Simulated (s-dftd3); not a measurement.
C$_{2}$H$_{10}$BN, charge -1, doublet, at the geometry of the source list (a state made from the parent by changing its charge; the spin is typed, not shown lowest); D3(op) for blyp in s-dftd3.

s-dftd3 was given this input:
```
$ s-dftd3 mol.xyz --op blyp --json dftd3.json --noedisp --grad

# file mol.xyz
14

B      1.25460000     0.28220000     0.81690000
H      1.84900000    -0.72330000     1.06550000
H      1.76290000     0.91750000    -0.05490000
H      1.03460000     0.93010000     1.79660000
C     -0.10710000    -1.14110000    -0.83750000
N     -0.21740000    -0.18940000     0.25800000
C     -1.03850000     0.95350000    -0.11320000
H     -1.08970000    -1.47870000    -1.18160000
H      0.41760000    -0.66330000    -1.66360000
H      0.47850000    -1.99910000    -0.51580000
H     -0.63880000    -0.65320000     1.05850000
H     -2.04080000     0.64840000    -0.42920000
H     -0.55050000     1.48220000    -0.93080000
H     -1.11440000     1.63410000     0.73130000
```

**Question.** Write the output that s-dftd3 gives for this input, abridged.

**Answer.** 
```
-----------------------------------
 s i m p l e   D F T - D 3  v1.4.0
-----------------------------------

Optimized power damping: blyp-D3(op)
--------------------
   s6        1.0000
   s8        1.3187
   s9        0.0000
   a1        0.4250
   a1        3.5000
  alp       14.0000
 beta        2.0000
--------------------

Dispersion energy:      -1.7323961231839E-02 Eh

Gradient norm:           1.1421322824803E-03 Eh/a0
--------------------------------------------------
     #    Z           dE/dx      dE/dy      dE/dz
--------------------------------------------------
     1    5 B     1.980E-05 -4.435E-05  1.871E-04
     2    1 H     1.675E-04  2.401E-04  1.753E-04
     3    1 H     3.844E-04  5.769E-05  3.215E-04
     4    1 H     3.196E-04 -9.569E-05  3.827E-05
     5    6 C    -1.281E-04 -1.391E-04  3.901E-05
     6    7 N     9.249E-05  1.356E-04 -2.638E-04
     7    6 C    -1.648E-04 -4.045E-05  6.519E-05
     8    1 H     1.391E-04 -2.106E-04 -8.931E-05
     9    1 H    -7.978E-05 -3.545E-04 -1.921E-04
    10    1 H    -1.405E-04 -1.162E-04 -1.949E-04
    11    1 H     1.355E-05  2.737E-05 -4.365E-05
    12    1 H    -6.605E-05  2.491E-04  6.706E-05
    13    1 H    -3.173E-04  2.236E-04  2.340E-05
    14    1 H    -2.398E-04  6.752E-05 -1.331E-04
--------------------------------------------------

Virial:
--------------------------------------------------
      component           x          y          z
--------------------------------------------------
          x       3.446E-03 -5.290E-04  2.081E-03
          y      -5.290E-04  2.336E-03  1.630E-03
          z       2.081E-03  1.630E-03  1.160E-03
--------------------------------------------------

[Info] JSON dump of results written to 'dftd3.json'
```
